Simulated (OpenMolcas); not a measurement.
**Pa4+: moving the ligands**

Pa4+ with 6 ligands (chloride) in trigonal prismatic coordination (D3h) at 2.66 Å, a polar angle of 55.0° against the regular 49.1°. A charge of +0.333 e stands 3.2 Å behind each ligand. Ligand basis ANO-RCC-VDZP.
```
Pa    0.0000    0.0000    0.0000
Cl    2.1787    0.0000    1.5260
Cl   -1.0894    1.8868    1.5260
Cl   -1.0894   -1.8868    1.5260
Cl    2.1787    0.0000   -1.5260
Cl   -1.0894    1.8868   -1.5260
Cl   -1.0894   -1.8868   -1.5260
```

- Program: OpenMolcas
- Method: SS-CASPT2, IPEA 0.25 Eh, imaginary shift 0.1 Eh (closed shells correlated: 6s 6p and the ligand valence shells)
- Basis: ANO-RCC-VDZP [8s7p5d3f1g]
- Scalar Hamiltonian: DKH2, point nucleus
- Active space: 1 electron in 7 orbitals (5f)
- State averaging: 2S+1 = 2 odd, 7 roots
- Spin-orbit coupling: state interaction with AMFI integrals over the reference wave functions

Runs around this geometry, states (labels of D3, the rotations of D3h). Energies in cm-1 above the lowest state or level, χT in cm3 K/mol.

```
R (Å)  Ground state  First state of that spin  First gap with spin-orbit (degeneracies)  Width of lowest J  χT at 300 K
 2.52           2A1                  2A2 1730                               1610 (2, 2)               1986        0.469
 2.66           2A1                   2A2 900                                950 (2, 2)               1350        0.557
  2.8           2A1                   2A2 480                                560 (2, 2)               1002        0.611
```

Taking the width of the lowest J multiplet as R^-n, n = -ln(1002 / 1986) / ln(2.8 / 2.52) = 6.5 between the shortest and longest distance.

Roots that are degenerate in the reference are averaged as groups; the widest CASPT2 spread within a group is 160 cm-1 (the 2-fold group of multiplicity 2 near 1710 cm-1 above the lowest state of its run, R = 2.8). Shifts and gaps below about the spread of the groups concerned are not significant. Over all roots computed the reference weight is 0.66 in R = 2.52, 0.66 in R = 2.66, 0.67 in R = 2.8; a low but even weight reflects the number of correlated electrons. Splittings of an f shell from a small cluster at a set distance can be off by tens of per cent, mostly too small. No measured value stands beside these numbers; the geometry is a model, was not optimised and need not be the one that this ion takes.

Timing: 3 timed runs behind this (inputs of 7 atoms) took 3.1 to 3.2 min of wall time each, on one thread of Arm Neoverse V1. Launch command: `OMP_NUM_THREADS=1 MOLCAS_MEM=2457 MOLCAS_PROJECT=a pymolcas a.inp > a.log`. The hosts were shared with other jobs, which can slow a run.
